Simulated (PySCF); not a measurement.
Constitutional and geometric isomers with formula CH6B2O. Isolated molecules, 0 K electronic values unless said otherwise. One relaxed conformer stands for each flexible species; it need not be the lowest. Strings in code marks are SMILES.

All values below come from M06-2X/def2-TZVP // B3LYP-D3(BJ)/def2-TZVP in PySCF. All candidates: neutral, multiplicity 1. Delta-SCF ions had no search for a lower state. 

```json
{
  "vertical ionisation energy (Delta-SCF)": "10.25 eV",
  "HOMO–LUMO gap": "8.07 eV",
  "LUMO": "-0.95 eV"
}
```

### Question
Name which member has these values.
(A) `CBBO` (C–B–B–O torsion -95°, B–B–O–H torsion 0°)
(B) `BC(B)O`
(C) `BBOC`
(D) `BCOB`

### Answer
C, `BBOC`. The others give `BC(B)O`: 10.70 eV, 8.71 eV, -0.91 eV; `BCOB`: 11.15 eV, 9.20 eV, -0.76 eV; `CBBO` (C–B–B–O torsion -95°, B–B–O–H torsion 0°): 10.02 eV, 8.17 eV, -0.59 eV
